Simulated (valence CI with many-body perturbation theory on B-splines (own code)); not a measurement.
The numbers below are computed, except where a source is named.
# Level structure of Mt XXVIII

Level of theory: valence CI with perturbative core correlation (CI+MBPT): four valence electrons over a frozen Dirac-Fock core [Xe] 4f14 5d10, a basis of 7 s, 7 p, 7 d, 7 f, 4 g, 2 h functions for each j, with the one-electron correlation potential Σ1, the two-electron term Σ2, the three-electron term Σ3, Breit, model QED; selected CI, second order for the rest, scaled by the run's own slope (own B-spline code, finite nucleus).

The last digits are not significant, and no measured levels were compared; by estimate large intervals hold to a few tenths of a per cent, small ones and those within an open d or f shell to about a per cent. The start configuration was taken from a lighter ion of the sequence.

Levels 136 to 180 of 193, with energies above the lowest level, (5f5/2^3 6s) J=4. "Leading %" is the weight of the configuration and term that name the level; weights of strongly mixed levels are sums over their largest components and can fall short. In the jj column 3d3/2^4 stands for four electrons in 3d with j = 3/2.

```
No.  Configuration  Term   J  E (eV)  Leading %      g  Second component               Leading jj
136         5f3 6s   3K°   8  22.460         52  1.113   24 % 5f3 6s 1L°        5f7/2^3 6s (76 %)
137            5f4    3G   4  22.465         37  1.049       20 % 5f4 1G   5f5/2^2 5f7/2^2 (65 %)
138         5f3 6s   3F°   4  22.668         44  1.128   39 % 5f3 6s 3G°  5f5/2 5f7/2^2 6s (84 %)
139            5f4    3P   2  22.706         33  1.180       19 % 5f4 3D   5f5/2^2 5f7/2^2 (53 %)
140            5f4    3G   4  22.771         45  1.027       22 % 5f4 3H     5f5/2 5f7/2^3 (66 %)
141            5f4    3P   1  22.775         45  0.927       43 % 5f4 3D     5f5/2 5f7/2^3 (63 %)
142            5f4    3L   9  23.129         72  1.080       28 % 5f4 3M    5f5/2 5f7/2^3 (100 %)
143            5f4    3F   2  23.147         40  1.142       25 % 5f4 3P     5f5/2 5f7/2^3 (63 %)
144            5f4    3I   5  23.258         29  1.083       16 % 5f4 5F     5f5/2 5f7/2^3 (87 %)
145            5f4    3F   3  23.314         42  1.179       36 % 5f4 3D     5f5/2 5f7/2^3 (89 %)
146         5f3 6s   1G°   4  23.381         57  1.086   24 % 5f3 6s 3F°  5f5/2 5f7/2^2 6s (74 %)
147            5f4    3H   6  23.413         50  1.109       27 % 5f4 3I     5f5/2 5f7/2^3 (75 %)
148            5f4    3D   1  23.413         42  1.012       40 % 5f4 3P   5f5/2^2 5f7/2^2 (52 %)
149         5f3 6s   1F°   3  23.789         41  0.993   22 % 5f3 6s 3G°  5f5/2 5f7/2^2 6s (84 %)
150         5f3 6s   3I°   7  23.854         36  1.047   32 % 5f3 6s 1K°        5f7/2^3 6s (93 %)
151         5f3 6s   3G°   5  24.011         52  1.159   18 % 5f3 6s 1H°        5f7/2^3 6s (71 %)
152            5f4    3H   4  24.436         26  1.110       22 % 5f4 3F     5f5/2 5f7/2^3 (57 %)
153            5f4    3I   7  24.597         48  1.060       42 % 5f4 1K     5f5/2 5f7/2^3 (96 %)
154         5f3 6s   3H°   6  24.739         53  1.164   22 % 5f3 6s 5G°        5f7/2^3 6s (89 %)
155            5f4    1N  10  25.048         53  1.044       46 % 5f4 3M     5f5/2 5f7/2^3 (94 %)
156         5f3 6s   1G°   4  25.132         39  1.042   25 % 5f3 6s 3F°        5f7/2^3 6s (81 %)
157         5f3 6s   3P°   2  25.262         32  1.247   26 % 5f3 6s 3D°        5f7/2^3 6s (94 %)
158            5f4    3H   6  25.307         49  1.133       21 % 5f4 5G     5f5/2 5f7/2^3 (54 %)
159            5f4    1G   4  25.343         46  1.071       34 % 5f4 3F     5f5/2 5f7/2^3 (75 %)
160            5f4    1D   2  25.435         36  1.031       28 % 5f4 3F     5f5/2 5f7/2^3 (52 %)
161            5f4    3H   4  25.641         28  1.085       20 % 5f4 1G     5f5/2 5f7/2^3 (64 %)
162         5f3 6s   3D°   3  25.704         55  1.224   19 % 5f3 6s 3F°        5f7/2^3 6s (53 %)
163         5f3 6s   3D°   1  25.738         42  0.938   33 % 5f3 6s 1P°        5f7/2^3 6s (96 %)
164            5f4    3H   5  25.758         40  1.101       28 % 5f4 3G     5f5/2 5f7/2^3 (81 %)
165            5f4    3G   3  25.790         54  0.904       31 % 5f4 3F     5f5/2 5f7/2^3 (84 %)
166            5f4    1I   6  25.941         36  1.048       33 % 5f4 3H     5f5/2 5f7/2^3 (90 %)
167            5f4    3G   5  26.168         53  1.101       29 % 5f4 3H     5f5/2 5f7/2^3 (77 %)
168         5f3 6s   3G°   5  26.242         37  1.066   34 % 5f3 6s 1H°        5f7/2^3 6s (93 %)
169         5f3 6s   1D°   2  26.343         36  0.922   34 % 5f3 6s 3F°  5f5/2 5f7/2^2 6s (60 %)
170            5f4    1D   2  26.408         43  0.971       29 % 5f4 3F     5f5/2 5f7/2^3 (57 %)
171            5f4    3F   3  26.723         36  1.115       25 % 5f4 3G     5f5/2 5f7/2^3 (87 %)
172            5f4    3K   8  27.238         48  1.058       47 % 5f4 1L     5f5/2 5f7/2^3 (94 %)
173            5f4    3H   6  27.277         41  1.068       40 % 5f4 1I   5f5/2^2 5f7/2^2 (64 %)
174            5f4    3F   4  27.464         38  1.070       34 % 5f4 1G   5f5/2^2 5f7/2^2 (48 %)
175        5f2 6s2    1S   0  27.573         64          20 % 5f2 6s2 3P      5f7/2^2 6s^2 (81 %)
176            5f4    3I   7  27.918         62  1.091       27 % 5f4 3K     5f5/2 5f7/2^3 (96 %)
177            5f4    3K   8  28.348         48  1.092       20 % 5f4 1L           5f7/2^4 (90 %)
178            5f4    3P   2  29.225         47  1.206       20 % 5f4 3D     5f5/2 5f7/2^3 (59 %)
179            5f4    3H   4  29.313         57  0.973       30 % 5f4 3F     5f5/2 5f7/2^3 (47 %)
180            5f4    3G   5  29.361         47  1.096       24 % 5f4 3H     5f5/2 5f7/2^3 (69 %)
```

Where two levels of one J and parity lie close, their mixing, g and order are uncertain.

Time and hardware: the run behind this took 4.1 min on one thread of Intel Xeon at 2.3 GHz. The host was shared with other jobs, which can slow a run.
